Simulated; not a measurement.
Species: Po. Configuration: [Hg] 6p4. All-electron calculation, scalar-relativistic Kohn-Sham, PBE, spin-unpolarised, spherical densities, point nucleus. Program: a radial shooting solver on a logarithmic mesh with Libxc functionals.

Unscreened Slater integrals over Kohn-Sham orbitals (hartree).

\begin{tabular}{lr}
integral & value \\ \hline
F0(6p,6p) & 0.32070 \\
F2(6p,6p) & 0.17020 \\
F0(6p,6s) & 0.36442 \\
G1(6p,6s) & 0.21471 \\
F0(6p,5d) & 0.40326 \\
F2(6p,5d) & 0.11780 \\
G1(6p,5d) & 0.041615 \\
G3(6p,5d) & 0.035674 \\
F0(6p,5p) & 0.41230 \\
F2(6p,5p) & 0.089932 \\
G0(6p,5p) & 0.014347 \\
G2(6p,5p) & 0.019398 \\
F0(6s,6s) & 0.43856 \\
F0(6s,5d) & 0.52285 \\
G2(6s,5d) & 0.10245 \\
F0(6s,5p) & 0.54253 \\
G1(6s,5p) & 0.041161 \\
F0(5d,5d) & 0.76827 \\
F2(5d,5d) & 0.40322 \\
F4(5d,5d) & 0.27046 \\
F0(5d,5p) & 0.85198 \\
F2(5d,5p) & 0.43450 \\
G1(5d,5p) & 0.53264 \\
G3(5d,5p) & 0.33267 \\
F0(5p,5p) & 0.97585 \\
F2(5p,5p) & 0.52698 \\
\end{tabular}

Derived for the open shells (J is the average intra-shell exchange parameter used in DFT+U). 6p: J = F2/5 = 0.03404 hartree.

Time and hardware: the calculation behind this took 0.22 s (wall time) on one thread (processor not recorded).
